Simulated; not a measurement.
Species: Lr III. Configuration: [Hg] 5f14 6p5.75 7s1 6f0.25 (fractional occupations, a model configuration).

Calculated with a radial shooting solver on a logarithmic mesh with Libxc functionals: Dirac Kohn-Sham, BLYP, spin-unpolarised, spherical densities, finite nucleus; open shells are shared between the two j in proportion to 2j + 1; Fermi nuclear charge, rms radius 5.95 fm (estimated from 0.836 A^(1/3) + 0.57 fm).

Energy parts (Ry):
total: -75453.7728
kinetic: 99306.0499
electron-nucleus: -201089.7639
Hartree: 27520.7120
exchange-correlation: -1190.7708

Orbitals (lengths in bohr, moments of r in powers of bohr; r(max) is where P^2 peaks):
orbital,occ.,eigenvalue (Ry),<r^2>,r(max),small-component weight
1s1/2,2,-11265.97,0.0001871,0.006496,1.67e-01
2s1/2,2,-2201.982,0.002700,0.04045,4.03e-02
2p1/2,2,-2136.108,0.001800,0.02771,4.06e-02
2p3/2,4,-1633.994,0.002952,0.03820,3.25e-02
3s1/2,2,-575.9847,0.01760,0.1151,1.40e-02
3p1/2,2,-544.8150,0.01557,0.1056,1.41e-02
3p3/2,4,-425.7660,0.02156,0.1261,1.16e-02
3d3/2,4,-376.7823,0.01594,0.09606,1.15e-02
3d5/2,6,-354.4682,0.01750,0.1013,1.10e-02
4s1/2,2,-156.8838,0.07985,0.2550,5.32e-03
4p1/2,2,-142.1461,0.07835,0.2498,5.23e-03
4p3/2,4,-109.4035,0.1035,0.2882,4.30e-03
4d3/2,4,-86.21622,0.1000,0.2746,4.08e-03
4d5/2,6,-80.51164,0.1075,0.2850,3.87e-03
4f5/2,6,-49.95444,0.09572,0.2364,3.53e-03
4f7/2,8,-48.34211,0.09913,0.2408,3.44e-03
5s1/2,2,-37.70836,0.3215,0.5156,1.89e-03
5p1/2,2,-31.48070,0.3399,0.5242,1.79e-03
5p3/2,4,-22.77398,0.4500,0.5998,1.42e-03
5d3/2,4,-13.67595,0.5359,0.6307,1.19e-03
5d5/2,6,-12.40218,0.5804,0.6540,1.11e-03
5f5/2,6,-2.31036,1.138,0.7559,6.41e-04
5f7/2,8,-2.11397,1.222,0.7724,6.07e-04
6s1/2,2,-6.51524,1.541,1.074,4.64e-04
6p1/2,1.91667,-4.60746,1.890,1.155,3.77e-04
6p3/2,3.83333,-3.23095,2.763,1.374,2.55e-04
6d3/2,0,-1.29763,6.081,1.852,1.10e-04
6d5/2,0,-1.21505,6.792,1.963,9.72e-05
6f5/2,0.107143,-0.38669,42.69,5.317,1.23e-05
6f7/2,0.142857,-0.38497,43.31,5.364,1.26e-05
7s1/2,1,-1.42823,9.671,2.640,7.29e-05
7p1/2,0,-1.04902,13.55,3.099,5.25e-05
7p3/2,0,-0.87873,18.36,3.669,4.10e-05

The highest occupied level is 6f7/2 at -5.238 eV. The configuration is held as typed, so some empty levels lie below it. The electron density at the nucleus is 1.575e+07 e/bohr^3.

Time and hardware: the calculation behind this needed 0.2 s of wall time on one thread (processor not recorded).
